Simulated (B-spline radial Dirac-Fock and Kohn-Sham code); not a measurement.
Th²⁺: non-radiative channels of the 2p3/2 vacancy

System: the Th²⁺ ion in the configuration [Rn] 5f1 6d1, inside a Watson sphere of charge -2 and radius 3 Å (a model of the Madelung potential; inside it an electron's potential energy is raised by 9.6 eV).

Method: independent-particle radiative and Coulomb Auger rates from relativistic LDA hole-state orbitals, with Dirac-Fock energies. Computed with an atomic code on a B-spline grid. Kinetic energies are configuration averages from the vacuum level; the two-hole energies are estimated from single-hole states.

| transition | kinetic energy (eV) | width (meV) | share (%) |
| --- | --- | --- | --- |
| L3-M1M3 | 6975.4 | 136 | 3.0 |
| L3-M2M3 | 7316.6 | 233 | 5.2 |
| L3-M3M3 | 8104.1 | 265 | 5.9 |
| L3-M3M4 | 8658.2 | 301 | 6.7 |
| L3-M3M5 | 8823.4 | 389 | 8.7 |
| L3-M4M5 | 9367.0 | 824 | 18.4 |
| L3-M5M5 | 9529.3 | 517 | 11.5 |
| L3-M4N5 | 12073.6 | 129 | 2.9 |
| L3-M5N4 | 12193.6 | 158 | 3.5 |
| L3-M5N5 | 12233.6 | 187 | 4.2 |

The listed channels hold 70 % of the non-radiative rate. Summed by principal shells, of 4.48 eV in all: LMM 64.1 %, LMN 27.0 %, LMO 4.8 %, LNN 2.6 %, LNO 1.0 %, LMP 0.4 %.
